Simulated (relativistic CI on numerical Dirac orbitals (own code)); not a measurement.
## Hs⁶²⁺: computed level list

Method of calculation: Dirac-Coulomb-Breit CI, KLI orbitals optimised for each configuration, model QED, unscaled Slater integrals (own radial code, finite nucleus).

Configurations in the expansion (outside the closed core [Ar] 3d10): 4s²4p⁶4d¹⁰, 4s²4p⁶4d⁹4f, 4s²4p⁵4d¹⁰4f, 4s4p⁶4d¹⁰4f, 4s²4p⁶4d⁹5s, 4s²4p⁶4d⁹5p, 4s²4p⁶4d⁹5d, 4s²4p⁵4d¹⁰5s, 4p⁶4d¹⁰4f², 4p⁶4d⁹4f³, 4p⁵4d¹⁰4f³, 4p⁶4d⁹4f²5s, 4p⁶4d⁹4f²5p, 4p⁶4d⁹4f²5d. Double excitations out of closed p, d and f shells are left out; levels of such configurations are missing from the list, as are those of other unlisted configurations, and high levels can miss mixing partners. These lack a partner that the ground configuration has and come out too high: 4s²4p⁵4d¹⁰5s.

```tsv
No.	Configuration	Term	J	E (eV)	%	Lifetime (s)
1	4s²4p⁶4d¹⁰	¹S	0	0.00	100	
2	4s²4p⁶4d⁹4f	³P°	0	356.60	100	
3	4s²4p⁶4d⁹4f	³P°	1	363.16	67	1.52e-10
4	4s²4p⁶4d⁹4f	³H°	5	368.50	54	
5	4s²4p⁶4d⁹4f	³D°	2	370.43	53	2.16e-04
6	4s²4p⁶4d⁹4f	³F°	3	375.11	55	1.50e-03
7	4s²4p⁶4d⁹4f	³G°	4	376.02	50	8.93e-04
8	4s²4p⁶4d⁹4f	³H°	6	403.79	100	3.64e-06
9	4s²4p⁶4d⁹4f	¹D°	2	405.84	51	1.09e-06
10	4s²4p⁶4d⁹4f	³F°	4	412.82	66	2.93e-06
11	4s²4p⁶4d⁹4f	³G°	5	415.78	82	2.49e-06
12	4s²4p⁶4d⁹4f	³D°	3	416.96	48	1.88e-06
13	4s²4p⁶4d⁹4f	³D°	1	434.38	53	6.05e-13
14	4s²4p⁶4d⁹4f	³H°	4	490.96	83	6.56e-08
15	4s²4p⁶4d⁹4f	³F°	2	495.02	52	6.41e-08
16	4s²4p⁶4d⁹4f	³G°	3	503.86	69	6.10e-08
17	4s²4p⁶4d⁹4f	³P°	2	526.82	47	6.72e-08
18	4s²4p⁶4d⁹4f	³H°	5	532.25	45	5.95e-08
19	4s²4p⁶4d⁹4f	³F°	3	537.49	41	6.05e-08
20	4s²4p⁶4d⁹4f	³G°	4	539.31	47	6.09e-08
21	4s²4p⁶4d⁹4f	¹P°	1	544.87	80	7.67e-14
22	4s²4p⁵4d¹⁰4f	³D	1	829.53	100	2.33e-13
23	4s²4p⁵4d¹⁰4f	³G	4	837.34	54	2.28e-13
24	4s²4p⁵4d¹⁰4f	³D	2	838.89	55	2.29e-13
25	4s²4p⁵4d¹⁰4f	³F	3	843.02	51	2.27e-13
26	4s²4p⁵4d¹⁰4f	³G	5	872.34	100	2.30e-13
27	4s²4p⁵4d¹⁰4f	¹F	3	878.13	44	2.30e-13
28	4s²4p⁵4d¹⁰4f	³F	4	883.71	71	2.25e-13
29	4s²4p⁵4d¹⁰4f	¹D	2	885.18	63	2.40e-13
30	4s²4p⁶4d⁹5s	³D	3	1145.87	100	2.59e-08
```

Energies count from the lowest computed level; ° marks odd parity; lifetimes are radiative, by E1, M1, E2, M2, E3 decay to levels of this space only; some are left blank where a channel outside the calculation adds to the decay or the decay crosses a small, uncertain gap.

The mean weight of the leading LS term, summed over parents, in these 30 levels is 66 %, and that of the leading jj configuration (from the same eigenvectors) 98 %, so jj coupling describes them better and the LS labels are nominal.

At this charge energies of transitions that change n are usually good to better than 1 %, and those within a shell (Δn = 0) to a few per cent.

LS names give the leading component of a level, which can be under half, so a name can repeat, a term be missing and a line seem to break the LS rules.

The run behind this took 3.4 s of wall time on one thread of Arm Neoverse N1. The host was shared, so the time is rough.
